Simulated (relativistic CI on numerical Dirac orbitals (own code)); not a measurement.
# O to Lv: a trend down a group

These numbers are calculated, not measured: Dirac-Coulomb-Breit CI, orbitals from a KLI potential per configuration, model QED (radiative potential, 1s self-energy scaled to tabulated hydrogen-like ionisation energies), valence Slater integrals scaled by 0.85 (own radial code, finite nucleus).

Each species is treated in one configuration, given outside its closed core. Radial values are for the open shell of highest l, unscaled and averaged over j; ζ includes the Breit term. Labels give the leading LS character, summed over repeated terms.

```tsv
Ion	Configuration	Its lowest level	LS weight (%)	Next level	E (cm⁻¹)	g_J	g√(J(J+1))	ζ (cm⁻¹)
O	2p4	3P_2	100	3P_1	155.39	1.501	3.68	144.6
S	3p4	3P_2	100	3P_1	401.91	1.501	3.68	400.4
Se	4p4	3P_2	98	3P_1	1990.4	1.493	3.66	1862
Te	5p4	3P_2	93	3P_1	4766.4	1.467	3.59	4089
Po	6p4	3P_2	80	3P_0	8067.5	1.399	3.43	13180
Lv	7p4	3P_2	71	1S_0	8295.6	1.353	3.31	38800
```

With one configuration, terms of near-neutral atoms and ions can be 10 to 25 % off, and close levels can change places.

ζ grows 268-fold down the group, which carries the coupling from LS towards jj.

Run times: 6 timed runs behind this needed 0.09 to 0.33 s of wall time each (median 0.15 s), on one thread (processor not recorded).
